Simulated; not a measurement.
**Worked example: C2H7FSi + C2H3Si → C2H7Si + C2H3FSi**

Species: C2H7FSi `CC[SiH2]F`, singlet; C2H3Si `C#C[SiH2]`, doublet; C2H7Si `CC[SiH2]`, doublet; C2H3FSi `C#C[SiH2]F`, singlet. A radical takes F: the energy is the difference in strength between two Si–F bonds in different surroundings.

Shapes, held fixed at every level: PBE0-D4/def2-TZVP. Flexible molecules stand in one conformer, not always the lowest. Programs: an electronic-structure code. The zero-point and thermal change to 298 K, harmonic and unscaled (PBE0-D4/def2-TZVP), is +0.8 kJ/mol.

At CCSD/def2-SVP; 1 Eh = 2625.50 kJ/mol:

```
species  energy (Eh)
C2H7FSi  -468.643057
 C2H3Si  -366.525162
 C2H7Si  -368.983514
C2H3FSi  -466.180889
```

Question: Work out ΔH(298 K) of the reaction at this level.

Answer: 
1. Products less reactants: (-368.983514) + (-466.180889) − [(-468.643057) + (-366.525162)] = 0.003816 Eh = +10.0 kJ/mol.
2. With the thermal change: +10.0 + (+0.8) = +10.8 kJ/mol.

Other levels give -8.0 (MP2/def2-TZVPP) to +18.2 kJ/mol (SPW92/def2-TZVPP). No measured value is set beside it here. Spin contamination: C2H3Si (⟨S²⟩ up to 0.85). Open shells run unrestricted.

Run times: 28 timed runs behind this (inputs of 6 to 11 atoms) took 1 s to 4.4 min of wall time each (median 5.2 s), on 2 threads of AMD EPYC 7R13 (where recorded), plus one NVIDIA H100 GPU for 2 of the runs. Some hosts and some GPUs were shared with other jobs. The program was a development build.
